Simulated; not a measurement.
Gas-phase electronic energies from the program, PBE0-D4/def2-TZVP geometries. CCSD(T)/CBS adds triple-zeta CCSD(T) − MP2 to the extrapolated MP2 energy (def2 sets, frozen cores). Functionals use def2-TZVPP. One conformer a species, not always the lowest.

Reaction (formal exchange of groups at the Si–Si bond): `B[SiH2][SiH](C)F` + `O[SiH3]` → `B[SiH2][SiH2]O` + `C[SiH2]F`

`B[SiH2][SiH](C)F`:

Z-matrix (Å, degrees):
```
Si
Si 1 2.361
B 1 1.989 2 104.5
H 1 1.490 2 108.0 3 -123.2
H 1 1.492 2 105.2 3 120.8
F 2 1.611 1 108.6 3 50.0
C 2 1.860 1 112.6 3 170.2
H 2 1.489 1 109.9 3 -66.3
H 3 1.196 1 120.5 2 83.1
H 3 1.195 1 121.2 2 -91.7
H 7 1.093 2 110.0 1 61.8
H 7 1.092 2 111.1 1 -58.1
H 7 1.093 2 110.5 1 -178.7
```

`O[SiH3]`:

```xyz
6

O     0.076   -1.275    0.102
Si    0.132    0.359   -0.100
H    -0.707   -1.649    0.508
H    -0.975    0.843   -0.971
H     1.436    0.645   -0.739
H     0.037    1.077    1.201
```

`B[SiH2][SiH2]O`:

Z-matrix (Å, degrees):
```
Si
Si 1 2.364
B 1 1.990 2 105.7
H 1 1.493 2 106.1 3 121.1
H 1 1.490 2 107.6 3 -122.9
O 2 1.653 1 111.6 3 -179.0
H 2 1.492 1 108.8 3 -55.9
H 2 1.483 1 111.0 3 63.6
H 3 1.195 1 120.9 2 85.8
H 3 1.195 1 121.0 2 -89.2
H 6 0.958 2 117.4 1 54.1
```

`C[SiH2]F`:

Cartesian coordinates in Å:
```
C 0.972 -0.153 0.038
Si -0.860 0.109 -0.066
F -1.315 1.136 1.079
H 1.255 -0.565 1.009
H 1.295 -0.855 -0.736
H 1.512 0.785 -0.109
H -1.253 0.700 -1.370
H -1.604 -1.156 0.155
```

```tsv
level	ΔE (kJ/mol)
BLYP	-2.4
BHLYP	-1.4
```

Task: What does CCSD(T)/CBS give? (Estimate.)

Result: Computed: -0.7 kJ/mol. The listed levels differ from it by -1.7, -0.7 kJ/mol.

Largest T1 diagnostic among the species: 0.014.

Leaving LDA and LC-ωPBE aside and taking each functional with its dispersion term where it has one, the values, not all of them listed here, spread over 1.9 kJ/mol, from B97M-V to BHLYP-D4.

CCSD(T)/CBS has its own doubt, a few kJ/mol and more with outer-core shells, so smaller differences from it don't rank the levels.

Wall-clock times of runs on species here (6 to 13 atoms): PBE0-D4/def2-TZVPP single point (4 runs), 1 to 6 s each; LC-wPBE/def2-TZVPP single point (2 runs), 2.9 to 4.3 s each; PBE0-D4/def2-TZVP relaxation (4 runs), 6 s to 1.9 min each; PBE0-D4/def2-TZVP vibrational analysis (4 runs), 22 s to 3.8 min each. They ran on 2 to 4 threads of various AMD EPYC and Arm Neoverse processors (where recorded). Some hosts were shared with other jobs. The program was a development build.
